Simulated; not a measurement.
Q: Cm94+, 2 electrons, occupied as [He]. Calculated with a radial shooting solver on a logarithmic mesh with Libxc functionals: scalar-relativistic Kohn-Sham, LB94 model potential, spin-polarised, spherical densities, finite nucleus; Fermi nuclear charge, rms radius 5.8153 fm. Some entries of the table are withheld. Estimate them.

| orbital | occ. | eigenvalue (Ry) | <r> (bohr) |
|---|---|---|---|
| 1s | 2 | (1) | 0.01274 |
| 2s | 0 | (2) | (3) |
| 2p | 0 | (4) | (5) |

A: 
(1) 1s eigenvalue (Ry): -10568.33
(2) 2s eigenvalue (Ry): -2725.711
(3) 2s <r> (bohr): 0.05150
(4) 2p eigenvalue (Ry): -2412.561
(5) 2p <r> (bohr): 0.04775

The calculation behind this took 0.04 s on one thread (processor not recorded).
